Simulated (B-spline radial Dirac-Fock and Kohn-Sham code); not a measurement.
## Binding energies of Pu⁸⁸⁺ at several levels of theory

System: Pu⁸⁸⁺ in the configuration [He] 2s2 2p2.

The density-functional columns are spherical, spin-unpolarised Dirac-Kohn-Sham results without Breit or QED terms: −ε is minus the orbital energy of the initial state and ΔSCF the difference of two total energies. The reference in the last column comes from Dirac-Fock ΔSCF + Breit + QED. All numbers are from a radial atomic solver, in eV; a selection of levels is shown. For the 1s level of heavy atoms much of the gap between ΔSCF and the reference is the Breit and QED part, -706.0 eV here; for other levels the error of the functional can be larger.

```
level    LDA −ε  LDA ΔSCF  Dirac-Fock
    K  133413.8  134297.1    133565.1
   L1   33150.1   33368.1     33266.7
 L2,3   29677.7   29914.8     29860.2
```

Values without a named source are computed, but for edge energies of neutral atoms, which are taken from tables.
